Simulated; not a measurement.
Compare A (`C=C(C)[SiH2]F`) with its isomer B (`C/C([SiH3])=C\F`).

Calculated with an electronic-structure code (gas phase, PBE0-D4/def2-TZVP geometries, no zero-point term in ΔE). CBS: MP2 limit from def2 TZ/QZ plus the TZ coupled-cluster correction, frozen cores. DFT in def2-TZVPP. B3LYP here is the variant with VWN-RPA as its local correlation; programs differ in this. One conformer a species, not always the lowest.

A:

```xyz
12

C    -0.122   -1.110    1.134
C    -0.073   -0.096    0.272
C    -0.549    1.283    0.621
Si    0.609   -0.383   -1.431
F     1.049   -1.917   -1.573
H     0.226   -2.104    0.871
H    -0.514   -0.982    2.141
H     0.257    2.018    0.525
H    -1.350    1.608   -0.051
H    -0.927    1.326    1.645
H    -0.411   -0.103   -2.474
H     1.806    0.460   -1.681
```

B:

```xyz
12

C     0.742    0.450   -1.251
C     0.076    0.241    0.077
Si   -0.804   -1.355    0.443
C     0.082    1.160    1.032
F     0.681    2.352    0.891
H     1.218    1.428   -1.317
H     0.016    0.366   -2.065
H     1.503   -0.315   -1.427
H    -1.900   -1.579   -0.538
H     0.138   -2.502    0.333
H    -1.371   -1.309    1.816
H    -0.382    1.064    2.007
```

(1) Which isomer does CCSD(T)/CBS put lower? Give the gap. (An estimate is asked.)

(2) Give E(B) − E(A) in kJ/mol with PBE-D4, PBE0-D4, MP2/def2-TZVPP, B3LYP, CCSD(T)/def2-TZVPP, HF/def2-TZVPP, B3LYP-D4. (Estimate.)

Largest T1 diagnostic: 0.012.

Results:

(1) The program gave: A, by 203.6 kJ/mol.

(2) The calculation gave: PBE-D4 177.4, PBE0-D4 185.5, MP2/def2-TZVPP 207.1, B3LYP 192.4, CCSD(T)/def2-TZVPP 198.4, HF/def2-TZVPP 206.7, B3LYP-D4 192.9. None reverses the order clearly.

From PBE to PBE0 (25 % exact exchange), in def2-TZVPP and without D4, E(B) − E(A) moves by +8.1 kJ/mol.

Wall-clock times of runs on species here (12 atoms): PBE-D4/def2-TZVPP single point (2 runs), 2.1 to 2.6 s each; PBE0-D4/def2-TZVPP single point (2 runs), 2.2 to 3 s each; B3LYP-D4/def2-TZVPP single point (2 runs), 3.7 to 4.8 s each; PBE0-D4/def2-TZVP relaxation (2 runs), 19 to 22 s each; CCSD(T)/def2-TZVPP single point (2 runs), 2.1 to 3 min each. They ran on 4 threads of Arm Neoverse V1 or Arm Neoverse V2. The hosts were shared, and the program was a development build.
